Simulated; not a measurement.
`CN[Si](F)(Cl)OC` + `C[O][GeH]([OH])[F]` → `C[O][GeH]([F])[O]C` + `CO[Si](N)(F)Cl`  (substitution at a C–N bond)

Computed with an electronic-structure code on PBE0-D4/def2-TZVP structures; ΔE is electronic, products minus reactants. CCSD(T)/CBS adds triple-zeta CCSD(T) − MP2 to the extrapolated MP2 energy (def2 sets, frozen cores). DFT in def2-TZVPP. B3LYP here is the variant with VWN-RPA as its local correlation; programs differ in this. For Ge outer-core shells are correlated without core-valence functions, which leaves a few kJ/mol of doubt a bond. Scalar relativity is left out up to krypton. Each species was taken in one conformer, which may not be the lowest.

| level | ΔE (kcal/mol) | difference from CCSD(T)/CBS |
| --- | --- | --- |
| PBE-D4 | 4.5 | 0.4 |
| r2SCAN-D4 | 3.7 | -0.4 |
| PBE0-D4 | 4.5 | 0.4 |
| B3LYP-D4 | 3.6 | -0.5 |
| ωB97X-V | 3.6 | -0.5 |
| ωB97M-V | 3.9 | -0.2 |
| B2PLYP | 3.4 | -0.7 |
| PBE | 4.0 | -0.1 |
| r2SCAN | 3.5 | -0.6 |
| PBE0 | 4.1 | 0.0 |
| B3LYP | 2.9 | -1.2 |
| HF/def2-TZVPP | 1.9 | -2.2 |
| MP2/def2-TZVPP | 4.6 | 0.5 |
| SCS-MP2/def2-TZVPP | 3.9 | -0.2 |
| CCSD/def2-TZVPP | 3.8 | -0.3 |
| CCSD(T)/def2-TZVPP | 4.0 | -0.1 |
| HF/def2-QZVPP | 1.8 | -2.3 |
| MP2/def2-QZVPP | 4.6 | 0.5 |
| SCS-MP2/def2-QZVPP | 4.0 | -0.1 |
| HF/CBS(def2) | 1.8 | -2.3 |
| MP2/CBS(def2) | 4.7 | 0.6 |
| CCSD/CBS(def2) | 3.9 | -0.2 |
| CCSD(T)/CBS | 4.1 | 0 |

Largest T1 diagnostic among the species: 0.012.

In def2-TZVPP, CCSD(T) changes the Hartree–Fock value by +2.1 kcal/mol (the triples alone add +0.2 kcal/mol) and MP2 changes it by +2.7 kcal/mol.

CCSD(T)/CBS has its own doubt, a few kJ/mol and more with outer-core shells, so smaller differences from it don't rank the levels.

Wall-clock times of runs on species here (10 to 14 atoms): PBE-D4/def2-TZVPP single point (4 runs), 2.2 to 14 s each on 2 to 4 threads, plus one NVIDIA H100 GPU for 2 of the runs; B3LYP-D4/def2-TZVPP single point (4 runs), 2.6 to 11 s each on 2 to 4 threads, plus one NVIDIA H100 GPU for 2 of the runs; B97M-V/def2-TZVPP single point, 10 s on 4 threads; PBE0-D4/def2-TZVP vibrational analysis, 2.9 min on 4 threads. They ran on AMD EPYC 7R13 or Arm Neoverse V2. The hosts and some GPUs were shared with other jobs. The program was a development build.
